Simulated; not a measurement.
Reaction (formal exchange of groups at a B–S bond): `CBSCC` + `C[CH2][InH2]` → `C[BH][InH2]` + `CCSCC`

Isolated molecules relaxed with PBE0-D4/def2-TZVP; ΔE leaves out vibrations. CBS: MP2 limit from def2 TZ/QZ plus the TZ coupled-cluster correction, frozen cores. Functionals use def2-TZVPP. def2 core potentials past Kr. For In outer-core shells are correlated without core-valence functions, which leaves a few kJ/mol of doubt a bond. Each species was taken in one conformer, which may not be the lowest.

Is it downhill or uphill in electronic energy at CCSD(T)/CBS, and by how much? (Estimate.)

The calculation gave: Uphill: ΔE = +126.1 kJ/mol.

What do these levels give: PBE0-D4, ωB97X-V, ωB97M-V, B2PLYP, PBE0, CCSD/def2-TZVPP? (An estimate is asked.)

The calculation gave: PBE0-D4 123.8, ωB97X-V 121.8, ωB97M-V 124.2, B2PLYP 129.7, PBE0 126.0, CCSD/def2-TZVPP 124.6 kJ/mol.

Largest T1 diagnostic among the species: 0.014.

In def2-TZVPP, CCSD(T) changes the Hartree–Fock value by +4.4 kJ/mol (the triples alone add +2.2 kJ/mol) and MP2 changes it by +9.6 kJ/mol. The D4 term adds −3.5 kJ/mol with B3LYP and −2.2 kJ/mol with PBE0; it sums over pairs of atoms, weighted by their polarisabilities, and B3LYP, whose exchange is more repulsive, gets the larger term.

B3LYP here is the variant with VWN-RPA as its local correlation; programs differ in this.

Wall times of runs on species here (9 to 15 atoms): PBE0-D4/def2-TZVPP single point (4 runs), 2.2 to 4.2 s each; B97M-V/def2-TZVPP single point (3 runs), 7 to 10 s each; PBE0-D4/def2-TZVP relaxation (4 runs), 29 to 64 s each; CCSD(T)/def2-TZVPP single point (4 runs), 62 s to 12 min each. They ran on 2 to 4 threads of Arm Neoverse V1 or Arm Neoverse V2 (where recorded). Some hosts were shared with other jobs. The program was a development build.
